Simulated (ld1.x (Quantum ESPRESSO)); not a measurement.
# Scattering properties, PAW potential for magnesium (Mg)

- Element: magnesium (Mg)
- Generator: ld1.x (Quantum ESPRESSO) 7.5
- Type: PAW
- Functional: PW91
- Relativity: scalar-relativistic
- Frozen core: [Ne]
- Valence charge: 2
- Reference configuration: 3s2 3p0
- Partial waves: 3s (bound): rcut 2.35, rcutus 2.75 bohr; 3s channel at 0.75 Ry: rcut 2.35, rcutus 2.75 bohr; 3p (bound, empty): rcut 2.55, rcutus 2.80 bohr; 3p channel at 0.9 Ry: rcut 2.55, rcutus 2.80 bohr
- Local potential: all-electron potential smoothed inside 2.50 bohr (lloc = -1)
- Core correction: a·sin(br)/r model core, default radius (ld1.x builds one for every PAW set, though the input has nlcc=.false.)
- Augmentation charge: PSQ, inside the norm-conserving radii

The phase is arctan(r·u′/u) with u = r·R(r), unwrapped; energies in Ry, scanned from -2 to 5 Ry. A pole is an energy at which the radial function vanishes at the test radius. The pseudo phase is shifted by a multiple of π to meet the all-electron one at the reference energy, and phase errors are pseudo minus all-electron; the curves can meet again beyond the range given. Levels narrower than the energy grid can be missing from the lists of poles.

Task: For each channel, where are the poles, and over which energies does the pseudopotential scatter like the atom?

Result:

```csv
channel,radius (bohr),reference energy (Ry),"poles, all-electron","poles, pseudo",unbroken range about the reference energy with phases within 0.05 rad,phase error 1 Ry above the reference energy (rad)
s,3.07,-0.35,0.64,"0.64, 4.56",below 2.5,+0.000
p,3.07,-0.10,1.29,1.29,below 2.9,+0.000
```

Phases in the s channel:

```csv
E (Ry),all-electron,pseudo
-2.00,1.289,1.288
-1.76,1.259,1.259
-1.52,1.218,1.217
-1.28,1.156,1.156
-1.04,1.054,1.054
-0.80,0.854,0.854
-0.56,0.353,0.354
-0.32,-0.603,-0.602
-0.08,-1.160,-1.160
0.16,-1.383,-1.383
0.40,-1.498,-1.498
0.64,-1.572,-1.572
0.88,-1.627,-1.627
1.12,-1.676,-1.676
1.36,-1.723,-1.724
1.60,-1.776,-1.777
1.84,-1.843,-1.845
2.08,-1.938,-1.945
2.32,-2.096,-2.119
2.56,-2.412,-2.498
2.80,-3.082,-3.309
3.04,-3.823,-4.010
3.28,-4.194,-4.312
3.52,-4.370,-4.459
3.76,-4.470,-4.546
4.00,-4.533,-4.607
4.24,-4.578,-4.655
4.48,-4.611,-4.698
4.72,-4.638,-4.744
4.96,-4.660,-4.800
```

The run behind this took 5.1 s on one thread (processor not recorded).
